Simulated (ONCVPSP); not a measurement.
Configuration tests for thorium (ONCV)

thorium (Th), optimised norm-conserving Vanderbilt (ONCV), made with ONCVPSP 4.0.1 (LDA (Perdew-Wang 92), scalar-relativistic). Core [Xe] 4f14 5d10, reference 6s2 6p6 6d2 7s1.75 7p0.25. Waves: 6s+7s: rc 2.05 bohr, ncon 3, nbas 7, qcut 4.6 1/bohr, 2 projectors; 6p+7p: rc 3.40 bohr, ncon 3, nbas 8, qcut 3.2 1/bohr, 2 projectors; 6d: rc 3.85 bohr, ncon 4, nbas 9, qcut 3.9 1/bohr, 2 projectors, debl 1.4 Ha; f scattering state at 0.41 Ha: rc 4.15 bohr, ncon 4, nbas 7, qcut 2.6 1/bohr, 1 projector. Local part: polynomial inside 1.50 bohr (lpopt 3, dvloc0 6 Ha). Core correction: Teter function, fcfact 4, rcfact 1.15.

In the f channel the program set the typed energies aside and used -0.159 Ha.

Energies are relative to the spin-unpolarised reference configuration 6s2 6p6 6d2 7s1.75 7p0.25; without spin polarisation the order of configurations can differ from experiment.

Problem. Give the all-electron excitation energy and the error of the potential for: 6s2 6p6 6d2 7s2 7p0; 6s2 6p6 6d2 7s1 7p0; 6s2 6p6 6d2 7s0 7p0; 6s2 6p6 6d1 7s2 7p1.

Solution.

```json
{"valence configuration": "6s2 6p6 6d2 7s2 7p0", "charge": "0", "ΔE all-electron (eV)": "-0.813", "error AE − PS (meV)": "+0.1"}
{"valence configuration": "6s2 6p6 6d2 7s1 7p0", "charge": "+1", "ΔE all-electron (eV)": "6.276", "error AE − PS (meV)": "-2.7"}
{"valence configuration": "6s2 6p6 6d2 7s0 7p0", "charge": "+2", "ΔE all-electron (eV)": "18.750", "error AE − PS (meV)": "-10"}
{"valence configuration": "6s2 6p6 6d1 7s2 7p1", "charge": "0", "ΔE all-electron (eV)": "1.498", "error AE − PS (meV)": "+0.6"}
```

Levels in the configuration 6s2 6p6 6d2 7s0 7p0:

| level | all-electron (eV) | pseudo (eV) |
| --- | --- | --- |
| 6s | -59.168 | -59.201 |
| 6p | -36.371 | -36.384 |
| 6d | -15.103 | -15.099 |

Note: no bound ghost flagged but for a GHOST(-) flag that falls on a real empty level of the atom; GHOST(+) flagged for s at 118.7 eV.

Run time: the ONCVPSP run behind this took 7.1 s on one thread (processor not recorded).
